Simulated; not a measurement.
trans-Mn(MeOH)2(malonaldehydate)2 (C₈H₁₄MnO₆). Total charge 0; doublet. Geometry r2SCAN-D4/def2-SVP; atoms count from 1.

Cartesian coordinates in Å:
```
Mn 0.1591 0.0684 0.0200
O 0.4169 0.1110 -2.0517
C -0.3559 0.9986 -2.8563
H 0.3742 -0.7957 -2.3902
H 0.0874 1.0910 -3.8616
H -0.3299 1.9706 -2.3480
H -1.4045 0.6658 -2.9349
O -0.0796 0.0351 2.0942
C -0.1253 -1.2053 2.7950
H -0.8317 0.5983 2.3297
H 0.0201 -1.0424 3.8757
H 0.6985 -1.8103 2.3965
H -1.0754 -1.7365 2.6177
O 0.7744 1.8906 0.1299
C 1.9987 2.2097 0.2744
C 3.0885 1.3339 0.3935
C 2.9700 -0.0638 0.3586
O 1.8988 -0.7363 0.2108
H 2.2099 3.2975 0.3126
H 4.0851 1.7642 0.5206
H 3.8990 -0.6591 0.4668
O -0.4574 -1.7491 -0.1869
C -1.6823 -2.0739 -0.3505
C -2.7844 -1.2032 -0.3548
C -2.6784 0.1895 -0.2054
O -1.5988 0.8602 -0.0753
H -1.8794 -3.1554 -0.4920
H -3.7812 -1.6338 -0.4815
H -3.6162 0.7806 -0.2070
```

Single mean-field runs in def2-TZVP are fitted with def2-universal-jkfit. The charge 0 doublet is spin-contaminated (final ⟨S²⟩ up to 1.30, 0.75 for a pure state). The name describes the sextet; other states may take another shape. At PBE0-D4/def2-TZVP a sextet of charge 0 lies 1.77 eV below the doublet, each at its own geometry.

Problem. Estimate the Mulliken populations from the PBE0/def2-TZVP orbitals of the program.

Solution. 
```json
{"atom": "Mn1", "charge (e)": "0.46", "spin (α − β)": "1.17", "d electrons": "5.56"}
{"atom": "O2", "charge (e)": "-0.37", "spin (α − β)": "-0.01", "d electrons": "–"}
{"atom": "C3", "charge (e)": "-0.22", "spin (α − β)": "0.00", "d electrons": "–"}
{"atom": "H4", "charge (e)": "0.34", "spin (α − β)": "0.00", "d electrons": "–"}
{"atom": "H5", "charge (e)": "0.13", "spin (α − β)": "0.00", "d electrons": "–"}
{"atom": "H6", "charge (e)": "0.16", "spin (α − β)": "0.00", "d electrons": "–"}
{"atom": "H7", "charge (e)": "0.13", "spin (α − β)": "0.00", "d electrons": "–"}
{"atom": "O8", "charge (e)": "-0.37", "spin (α − β)": "-0.01", "d electrons": "–"}
{"atom": "C9", "charge (e)": "-0.22", "spin (α − β)": "0.00", "d electrons": "–"}
{"atom": "H10", "charge (e)": "0.34", "spin (α − β)": "0.00", "d electrons": "–"}
{"atom": "H11", "charge (e)": "0.13", "spin (α − β)": "0.00", "d electrons": "–"}
{"atom": "H12", "charge (e)": "0.16", "spin (α − β)": "0.00", "d electrons": "–"}
{"atom": "H13", "charge (e)": "0.13", "spin (α − β)": "0.00", "d electrons": "–"}
{"atom": "O14", "charge (e)": "-0.35", "spin (α − β)": "-0.01", "d electrons": "–"}
{"atom": "C15", "charge (e)": "0.15", "spin (α − β)": "-0.03", "d electrons": "–"}
{"atom": "C16", "charge (e)": "-0.29", "spin (α − β)": "0.02", "d electrons": "–"}
{"atom": "C17", "charge (e)": "0.15", "spin (α − β)": "-0.03", "d electrons": "–"}
{"atom": "O18", "charge (e)": "-0.35", "spin (α − β)": "-0.01", "d electrons": "–"}
{"atom": "H19", "charge (e)": "0.10", "spin (α − β)": "0.00", "d electrons": "–"}
{"atom": "H20", "charge (e)": "0.11", "spin (α − β)": "0.00", "d electrons": "–"}
{"atom": "H21", "charge (e)": "0.10", "spin (α − β)": "0.00", "d electrons": "–"}
{"atom": "O22", "charge (e)": "-0.36", "spin (α − β)": "-0.01", "d electrons": "–"}
{"atom": "C23", "charge (e)": "0.09", "spin (α − β)": "-0.04", "d electrons": "–"}
{"atom": "C24", "charge (e)": "-0.24", "spin (α − β)": "0.03", "d electrons": "–"}
{"atom": "C25", "charge (e)": "0.09", "spin (α − β)": "-0.04", "d electrons": "–"}
{"atom": "O26", "charge (e)": "-0.36", "spin (α − β)": "-0.01", "d electrons": "–"}
{"atom": "H27", "charge (e)": "0.11", "spin (α − β)": "0.00", "d electrons": "–"}
{"atom": "H28", "charge (e)": "0.12", "spin (α − β)": "0.00", "d electrons": "–"}
{"atom": "H29", "charge (e)": "0.11", "spin (α − β)": "0.00", "d electrons": "–"}
```
Mulliken values depend strongly on the basis.

Problem. Where does the spin sit?

Solution. Summed by element: Mn 1.17, O -0.07, C -0.11, H 0.01, of 1 unpaired in all. Largest on single atoms: Mn1 1.17, C25 -0.04, C23 -0.04.

Problem. And the Mayer bond orders between heavy atoms (over 0.3)?

Solution. Mn1–O2 0.30 (2.09 Å); Mn1–O8 0.31 (2.09 Å); Mn1–O14 0.58 (1.93 Å); Mn1–O18 0.58 (1.93 Å); Mn1–O22 0.55 (1.93 Å); Mn1–O26 0.55 (1.93 Å); O2–C3 0.93 (1.43 Å); O8–C9 0.93 (1.43 Å); O14–C15 1.51 (1.27 Å); C15–C16 1.37 (1.40 Å); C16–C17 1.37 (1.40 Å); C17–O18 1.51 (1.27 Å); O22–C23 1.50 (1.28 Å); C23–C24 1.36 (1.40 Å); C24–C25 1.36 (1.40 Å); C25–O26 1.50 (1.28 Å).
